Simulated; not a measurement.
Ideal-gas functions of CH5SiTe (`C[SiH2][Te]`) radical at 400 K and 1 bar, from a frequency run at PBE0-D4/def2-TZVP.

Molar mass 172.74 g/mol, point group Cs (symmetry number 1), electronic degeneracy 2, moments of inertia 32.595, 285.357, 308.901 u Å². Harmonic wavenumbers (cm⁻¹, unscaled): 134, 155, 210, 328, 514, 675, 727, 872, 876, 918, 1274, 1440, 1447, 2204, 2212, 3050, 3135, 3148.

Use S(trans) = R[1.5 ln M + 2.5 ln T − 1.1517]; rotational temperatures θ = 24.2544 K / I; S(rot) = R[ln(√π/σ · √(T³/θAθBθC)) + 1.5]; for each mode x = 1.438777 ν̃/T, S = R[x/(eˣ − 1) − ln(1 − e⁻ˣ)] and H = RT x/(eˣ − 1); 1 cm⁻¹ = 0.0119627 kJ/mol; R = 8.31446 J/(mol·K).

Problem. By hand: the entropy, in J/(mol·K).

Solution. Translation 179.2. Rotation: θ = 0.7441, 0.085, 0.0785 K, giving 114.0. Vibration, mode by mode: 14.46, 13.28, 10.84, 7.41, 4.30, 2.72, 2.35, 1.55, 1.54, 1.36, 0.48, 0.29, 0.28, 0.03, 0.03, 0.00, 0.00, 0.00, in all 60.9. Electronic 5.8. Sum 359.9 J/(mol·K).

Problem. By hand: H − E and G − E in kJ/mol, counted from the electronic energy.

Solution. Zero-point energy ½ × 23319 × 0.0119627 = 139.5; thermal vibration 13.4; translation, rotation and pV give 4 RT = 13.3. H − E = 166.2 kJ/mol, and G − E = 166.2 − 400 × 359.9/1000 = 22.2 kJ/mol.

Vibration gives 17 % of the entropy, 14.5 J/(mol·K) of it from the mode under 150 cm⁻¹: soft modes count most, and the harmonic formula is weakest for them.

Wall times of runs on this molecule (8 atoms): PBE0-D4/def2-TZVP relaxation, 29 s; PBE0-D4/def2-TZVP vibrational analysis, 66 s. They ran on 4 threads of Intel Xeon 6975P-C. The hosts were shared, and the program was a development build.
